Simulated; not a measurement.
The cluster VC₆⁺. The state is a singlet with charge 1. Geometry PBE-D4/def2-SVP.

```xyz
7

V     0.853   -1.675   -1.066
C     1.062    1.098    0.050
C    -1.147    0.807    0.807
C    -1.423   -0.390    0.400
C     1.380   -0.036   -0.567
C    -0.019    1.483    0.649
C    -0.706   -1.285   -0.274
```

The restricted singlet is unstable towards broken spin symmetry at other levels; at r2SCAN-D4/def2-TZVP, r2SCANh-D4/def2-TZVP, PBE0-D4/def2-SVP, PBE0-D4/def2-TZVP and others this wasn't settled. The structure comes from a short search, and lower isomers may exist.

(1) Estimate the orbital energies around the gap (eV) with r2SCAN-D4/def2-TZVP, r2SCANh-D4/def2-TZVP, PBE0-D4/def2-SVP, PBE0-D4/def2-TZVP, BHLYP-D4/def2-TZVP.

## Answers

(1) 
| orbital | r2SCAN-D4/def2-TZVP | r2SCANh-D4/def2-TZVP | PBE0-D4/def2-SVP | PBE0-D4/def2-TZVP | BHLYP-D4/def2-TZVP |
| --- | --- | --- | --- | --- | --- |
| HOMO−9 | -19.48 | -20.15 | -20.82 | -20.79 | -22.58 |
| HOMO−8 | -15.60 | -16.16 | -16.82 | -16.76 | -18.17 |
| HOMO−7 | -15.16 | -15.72 | -16.31 | -16.29 | -17.75 |
| HOMO−6 | -15.11 | -15.66 | -16.31 | -16.24 | -17.46 |
| HOMO−5 | -14.98 | -15.50 | -16.09 | -16.07 | -17.30 |
| HOMO−4 | -13.14 | -13.61 | -14.22 | -14.15 | -15.29 |
| HOMO−3 | -12.44 | -12.81 | -13.34 | -13.25 | -14.01 |
| HOMO−2 | -12.05 | -12.38 | -12.86 | -12.79 | -13.43 |
| HOMO−1 | -11.84 | -12.17 | -12.63 | -12.57 | -13.16 |
| HOMO | -10.24 | -10.76 | -11.45 | -11.41 | -12.96 |
| LUMO | -9.24 | -8.81 | -8.32 | -8.29 | -7.29 |
| LUMO+1 | -9.05 | -8.66 | -8.15 | -8.14 | -6.98 |
| LUMO+2 | -8.87 | -8.49 | -8.02 | -8.02 | -6.80 |
| LUMO+3 | -8.47 | -8.08 | -7.57 | -7.60 | -6.53 |
| LUMO+4 | -8.47 | -8.01 | -7.46 | -7.53 | -6.28 |
| LUMO+5 | -6.76 | -6.49 | -6.21 | -6.16 | -5.33 |

Wall times with 7 atoms in the input: PBE0-D4/def2-SVP single point, 1.5 s; PBE0-D4/def2-TZVP single point, 3.4 s; r2SCAN-D4/def2-TZVP single point, 4.3 s; r2SCANh-D4/def2-TZVP single point, 5.5 s; BHLYP-D4/def2-TZVP single point, 11 s. They ran on 4 threads of Arm Neoverse V2. Launch command: `dft run in.yaml --threads 4 --pin off --events-out ev --progress --plain --max-ram 4787MiB`. The times give a sense of scale, and aren't a controlled comparison. The hosts were shared, and the program was a development build.
